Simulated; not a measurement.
The einsteinium ion Es90+, configuration [He] 2s2 2p5. Calculated with a radial shooting solver on a logarithmic mesh with Libxc functionals: scalar-relativistic Kohn-Sham, PBE, spin-polarised, spherical densities, finite nucleus; open shells are filled with parallel spins first (spin-orbit coupling, left out, can overturn this in heavy ions); Fermi nuclear charge, rms radius 5.85 fm (estimated from 0.836 A^(1/3) + 0.57 fm).

Normalised radial functions P(r) = r R(r), r in bohr:

r	1s up	2p down
0.001406	4.4966	0.0912
0.00169	4.9706	0.1215
0.002048	5.4844	0.1637
0.002461	5.9842	0.2175
0.002958	6.4755	0.2884
0.003556	6.9378	0.3812
0.004274	7.3452	0.5018
0.005138	7.6662	0.6572
0.006176	7.8653	0.8551
0.007483	7.9027	1.1155
0.008995	7.7398	1.4238
0.01081	7.3569	1.7937
0.013	6.7462	2.2234
0.01562	5.9252	2.7020
0.01878	4.9414	3.2049
0.02257	3.8727	3.6914
0.02735	2.7728	4.1180
0.03287	1.8360	4.3751
0.03951	1.0907	4.4113
0.0475	0.5688	4.1762
0.05709	0.2536	3.6652
0.06862	0.0937	2.9367
0.08249	0.0276	2.1090
0.09995	0.0058	1.2971
0.1201	0.0009	0.6918
0.1444	0.0001	0.3044
0.1736	0.0000	0.1062

1s up: eigenvalue -149457 eV, 0 radial nodes, <r> = 0.0122 bohr, 90 % of the charge inside 0.0228 bohr. 2p down: eigenvalue -31347 eV, 0 radial nodes, <r> = 0.0477 bohr, 90 % of the charge inside 0.0779 bohr.

The calculation behind this took 0.08 s (wall time) on one thread (processor not recorded).
